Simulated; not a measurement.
Results of a calculation; reference values are marked as such.
All-electron atom: the uranium ion U29+ in [Kr] 4d10 4f14 5s2 5p1. Level of theory: Dirac Kohn-Sham, LDA (Slater exchange, Perdew-Wang correlation), spin-unpolarised, spherical densities, point nucleus; open shells are shared between the two j in proportion to 2j + 1 (a radial shooting solver on a logarithmic mesh with Libxc functionals).

Unscreened Slater integrals over Kohn-Sham orbitals (cm^-1). Large and small components are both included. Empty in this configuration: 5d3/2.

| integral | value |
|---|---|
| F0(5p3/2,5p3/2) | 288820 |
| F2(5p3/2,5p3/2) | 155150 |
| F0(5p3/2,5p1/2) | 299620 |
| G2(5p3/2,5p1/2) | 152640 |
| F0(5p3/2,5s1/2) | 302330 |
| G1(5p3/2,5s1/2) | 195690 |
| F0(5p3/2,4f7/2) | 352710 |
| F2(5p3/2,4f7/2) | 116570 |
| G2(5p3/2,4f7/2) | 35117 |
| G4(5p3/2,4f7/2) | 33240 |
| F0(5p3/2,5d3/2) | 282820 |
| F2(5p3/2,5d3/2) | 150170 |
| G1(5p3/2,5d3/2) | 190550 |
| G3(5p3/2,5d3/2) | 122100 |
| F0(5p1/2,5p1/2) | 312640 |
| F0(5p1/2,5s1/2) | 315860 |
| G1(5p1/2,5s1/2) | 217990 |
| F0(5p1/2,4f7/2) | 375830 |
| G4(5p1/2,4f7/2) | 41119 |
| F0(5p1/2,5d3/2) | 292760 |
| G1(5p1/2,5d3/2) | 186220 |
| F0(5s1/2,5s1/2) | 319250 |
| F0(5s1/2,4f7/2) | 381680 |
| G3(5s1/2,4f7/2) | 45394 |
| F0(5s1/2,5d3/2) | 295230 |
| G2(5s1/2,5d3/2) | 143020 |
| F0(4f7/2,4f7/2) | 577660 |
| F2(4f7/2,4f7/2) | 300890 |
| F4(4f7/2,4f7/2) | 195010 |
| F6(4f7/2,4f7/2) | 142230 |
| F0(4f7/2,5d3/2) | 342790 |
| F2(4f7/2,5d3/2) | 108940 |
| G3(4f7/2,5d3/2) | 34610 |
| G5(4f7/2,5d3/2) | 29330 |
| F0(5d3/2,5d3/2) | 277400 |
| F2(5d3/2,5d3/2) | 146540 |

The calculation behind this took 0.2 s of wall time on one thread (processor not recorded).
